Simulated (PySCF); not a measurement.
# Computed structure and properties of At(CH3)I2

System: At(CH3)I2 (singlet); start: template (Cs). Method: PySCF 2.14.0, RKS BP86, At def2-SVP with ECP60, C def2-SVP, H def2-SVP, I def2-SVP with ECP28; non-relativistic Hamiltonian with scalar-relativistic core potentials where named; density fitting; no spin-orbit coupling.

Input of the relaxation:

```python
mol = gto.M(atom='''
At     0.60508     0.00000     0.51339
C      2.65818     0.00000    -0.23421
H      2.64798     0.00000    -1.32411
H      3.17538     0.89000     0.12429
H      3.17538    -0.89000     0.12429
I     -0.66202     2.19470    -0.40941
I     -0.66202    -2.19470    -0.40941''',
    basis={'At': 'def2-SVP', 'C': 'def2-SVP', 'H': 'def2-SVP', 'I': 'def2-SVP'},
    ecp={'At': 'def2-SVP', 'I': 'def2-SVP'},
    charge=0, spin=0)
mf = dft.RKS(mol, xc='B88,P86')
mf.grids.atom_grid = (50, 194)
mf = mf.density_fit()  # fitting sets: At def2-universal-JKFIT, C def2-universal-JKFIT, H def2-universal-JKFIT, I def2-universal-JKFIT
mf.conv_tol = 1e-08; mf.max_cycle = 55
mf.kernel(dm0)  # dm0: converged density of the start geometry
# quasi-Newton relaxation in Cartesian coordinates to a largest gradient under 0.00045 Eh/bohr, steps kept in the point group
```

Run from Python with OMP_NUM_THREADS=2; the lines above give its settings. Where DIIS fails, smearing, a level shift and second-order steps follow.
It took 92 s on 2 threads of Arm Neoverse V2, on a shared host, from the converged density of the start.

Course of the relaxation:

```json
{"step": "0", "energy above end (eV)": "2.6306", "largest force component within the symmetry (eV/Å)": "3.802"}
{"step": "1", "energy above end (eV)": "1.4408", "largest force component within the symmetry (eV/Å)": "1.825"}
{"step": "2", "energy above end (eV)": "0.8640", "largest force component within the symmetry (eV/Å)": "0.833"}
{"step": "3", "energy above end (eV)": "0.5369", "largest force component within the symmetry (eV/Å)": "0.526"}
{"step": "4", "energy above end (eV)": "0.4178", "largest force component within the symmetry (eV/Å)": "0.393"}
{"step": "5", "energy above end (eV)": "0.3622", "largest force component within the symmetry (eV/Å)": "0.326"}
{"step": "6", "energy above end (eV)": "0.2712", "largest force component within the symmetry (eV/Å)": "0.343"}
{"step": "7", "energy above end (eV)": "0.1642", "largest force component within the symmetry (eV/Å)": "0.272"}
{"step": "11", "energy above end (eV)": "0.0053", "largest force component within the symmetry (eV/Å)": "0.067"}
{"step": "12", "energy above end (eV)": "0.0020", "largest force component within the symmetry (eV/Å)": "0.072"}
{"step": "13", "energy above end (eV)": "0.0006", "largest force component within the symmetry (eV/Å)": "0.054"}
{"step": "14", "energy above end (eV)": "0.0002", "largest force component within the symmetry (eV/Å)": "0.040"}
{"step": "15", "energy above end (eV)": "0.0000", "largest force component within the symmetry (eV/Å)": "0.013"}
{"step": "16", "energy above end (eV)": "0.0000", "largest force component within the symmetry (eV/Å)": "0.008"}
```
(The steps between are left out.)

Relaxed geometry (Cs):

```xyz
7

At    0.1463    0.0000   -0.1515
C     2.4423    0.0000   -0.2807
H     2.6855    0.0000   -1.3564
H     2.7453    0.9269    0.2367
H     2.7453   -0.9269    0.2367
I     0.0866    3.0215   -0.1499
I     0.0866   -3.0215   -0.1499
```

| contact | Å |
| --- | --- |
| At1–C2 (CH3) | 2.300 |
| At1–I6 (I) | 3.022 |
| At1–I7 (I) | 3.022 |

On the finer grid (75, 302):

```json
{
 "HOMO": "-6.00 eV",
 "LUMO": "-4.23 eV",
 "Dipole about the centre of mass": "2.08 D",
 "Set of Mulliken populations of At1 outside the core potential": "s 4.00, p 10.44, d 10.16",
 "D3(BJ) dispersion energy (not in the energies)": "-0.484 eV"
}
```

| atom | Mulliken (e) | Löwdin (e) | spin (e) |
| --- | --- | --- | --- |
| At1 | 0.40 | 0.53 | 0.00 |
| C2 | -0.24 | -0.13 | 0.00 |
| H3 | 0.13 | 0.05 | 0.00 |
| H4 | 0.13 | 0.05 | 0.00 |
| H5 | 0.13 | 0.05 | 0.00 |
| I6 | -0.27 | -0.27 | 0.00 |
| I7 | -0.27 | -0.27 | 0.00 |

On the grid (50, 194), as all that follows. Harmonic modes: a minimum within the noise of the softest modes; lowest 37 cm⁻¹ (negative: unstable), highest 3165 cm⁻¹, zero-point energy 0.981 eV.

Taking off one CH3 (charge -1, singlet; the rest: singlet) in vacuum, both parts rigid, costs 11.96 eV; the small basis without counterpoise inflates it. Most of it is the attraction of opposite charges; other ways to part are cheaper, and one spin state was tried for the rest.

Rigid scan of CH3 along the line from its metal:

(distance to C2 (Å), energy (eV)): (2.00, 0.740), (2.10, 0.280), (2.20, 0.060), (2.30, 0.000), (2.40, 0.045), (2.50, 0.156), (2.70, 0.474), (3.00, 0.986), (3.40, 1.534), (3.90, 1.967)

Taking off one I (charge -1, singlet; the rest: singlet) in vacuum, both parts rigid, costs 6.66 eV; the small basis without counterpoise inflates it. Most of it is the attraction of opposite charges; other ways to part are cheaper, and one spin state was tried for the rest.

Rigid scan of I along the line from its metal:

distance to I6 (Å), energy (eV) and a bar:
```
     2.72      0.346 ########
     2.82      0.135 ###
     2.92      0.029 #
     3.02      0.000 
     3.12      0.023 #
     3.22      0.082 ##
     3.42      0.263 ######
     3.72      0.588 #############
     4.12      0.988 ######################
     4.62      1.352 ##############################
```

One start shape was tried, so this needn't be the lowest isomer.
